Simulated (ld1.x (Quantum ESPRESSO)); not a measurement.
## copper (Cu): PAW pseudisation with LDA (PZ), scalar-relativistic reference atom.

ld1.x (Quantum ESPRESSO) 7.5 input, shortened:

```
&input
   title='Cu', zed=29., rel=1, dft='PZ', iswitch=3,
   config='[Ar] 3d10 4s0.75 4p0.25'
 /
 &inputp
   pseudotype=3, lpaw=.true., tm=.true., lloc=-1, rcloc=1.05,
   nlcc=.true., new_core_ps=.true., rcore=0.85,
   which_augfun='BESSEL', rmatch_augfun=1.10
 /
6
3S  1  0   2.00   0.00  1.20  1.30  0.0
4S  2  0   0.75   0.00  1.20  1.30  0.0
3P  2  1   6.00   0.00  1.05  1.30  0.0
4P  3  1   0.25   0.00  1.05  1.30  0.0
3D  3  2  10.00   0.00  1.20  1.45  0.0
3D  3  2   0.00   1.25  1.20  1.45  0.0
 &test
   configts(1)='3s2 3p6 3d10 4s0.75 4p0.25'
 /
```

All-electron outer shells of the reference configuration (LDA (PZ), scalar-relativistic, ld1.x):

```csv
shell,level (eV),outermost node (bohr),outermost maximum (bohr)
2s,-1060.95,0.07,0.20
2p,-916.99,–,0.16
3s,-114.73,0.29,0.61
3p,-72.62,0.26,0.62
3d,-5.90,–,0.60
4s,-5.29,0.89,2.24
4p,-1.14,0.97,3.43
```

**Question.** Does the generator finish with these settings?

**Answer.** Yes, a potential is produced and its reference levels are reproduced.

**Question.** Is the overlap operator S = 1 + Σ q|β⟩⟨β| positive definite (Bessel basis up to 400 Ry)?

**Answer.** No: its lowest eigenvalue is -0.704, in the p channel, so the generalised eigenproblem breaks down once the basis is large enough.

**Question.** Tests: 3s2 3p6 3d10 4s1 4p0; 3s2 3p6 3d10 4s0 4p0; 3s2 3p6 3d9 4s0 4p0; 3s2 3p6 3d9 4s1 4p0; 3s2 3p6 3d10 4s0.5 4p0; 3s1 3p6 3d10 4s1 4p0; 3s2 3p5 3d10 4s1 4p0. Which has the largest error in its energy relative to the reference configuration, and how large is it?

**Answer.** 3s2 3p5 3d10 4s1 4p0, with -34 meV (all-electron minus pseudo) on +78.44 eV.

The ghost test of this file was not conclusive. Its overlap operator is not positive definite in a basis up to 400 Ry (lowest eigenvalue p -0.70), so the file is unfit for use: the generalised eigenproblem breaks down once the basis is large enough, and its test numbers describe a broken file.

Cost: the run behind this needed 2.4 s of wall time on one thread (processor not recorded).
